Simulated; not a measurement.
Task: Coulomb parameter of the 4d shell of the technetium ion Tc3+ in the model configuration [Kr] 4d3 5s1, as a second difference U = [E(n + 0.5) + E(n - 0.5) - 2 E(n)] / (0.5)^2 with all orbitals relaxed. "Bare": the charge of the atom changes with n. "Screened": the 5s shell takes up the change at fixed total charge, which measures U(4d,4d) + U(5s,5s) - 2 U(4d,5s). All-electron calculation, scalar-relativistic Kohn-Sham, PBEsol, spin-unpolarised, spherical densities, point nucleus. Program: a radial shooting solver on a logarithmic mesh with Libxc functionals. Estimate both.

Result: U(bare) = 13.703 eV, U(screened by 5s) = 1.737 eV, against the Slater integral F0(4d,4d) = 16.704 eV with frozen orbitals.

Cost: 5 timed runs behind this took 0.12 s of wall time each, on one thread (processor not recorded).
